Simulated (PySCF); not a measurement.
disilylmethane (CH₈Si₂), SMILES C([SiH3])[SiH3]. Atoms are numbered in the order given.

```xyz
11

Si     1.4664     0.6553    -0.0051
C      0.2537    -0.7934    -0.1379
Si    -1.5712    -0.3275     0.0624
H      2.8874     0.1857    -0.1741
H      1.1733     1.6795    -1.0687
H      1.3408     1.3190     1.3403
H      0.5151    -1.5491     0.6340
H      0.3902    -1.2827    -1.1264
H     -1.9743     0.6672    -0.9933
H     -1.8053     0.2935     1.4136
H     -2.4541    -1.5410    -0.0641
```
Charge 0, spin multiplicity 1.

Geometry: PBE-D3(BJ)/def2-SVP.

Computed with B3LYP/def2-TZVPD (PySCF).

Mulliken values depend strongly on the basis, most of all with diffuse functions as here. ESP charges are fitted to the potential on shells at 1.4 to 2.0 van der Waals radii. Atomic charges (e):

| atom | Mulliken | meta-Löwdin | ESP fit | IAO |
|---|---|---|---|---|
| Si1 | 0.31 | 0.51 | 0.32 | … |
| C2 | -0.51 | -0.67 | -0.38 | … |
| Si3 | 0.31 | 0.51 | 0.31 | … |
| H4 | -0.11 | -0.10 | -0.10 | … |
| H5 | -0.08 | -0.10 | -0.08 | … |
| H6 | -0.08 | -0.10 | -0.08 | … |
| H7 | 0.23 | 0.13 | 0.13 | … |
| H8 | 0.23 | 0.13 | 0.13 | … |
| H9 | -0.08 | -0.10 | -0.08 | … |
| H10 | -0.08 | -0.10 | -0.08 | … |
| H11 | -0.11 | -0.10 | -0.09 | … |

Problem. Fill in the missing entries. (Estimate from the structure and the level; the computed values follow.)

Solution. 
- Si1, IAO: 0.64
- C2, IAO: -0.83
- Si3, IAO: 0.64
- H4, IAO: -0.13
- H5, IAO: -0.13
- H6, IAO: -0.13
- H7, IAO: 0.16
- H8, IAO: 0.16
- H9, IAO: -0.13
- H10, IAO: -0.13
- H11, IAO: -0.13
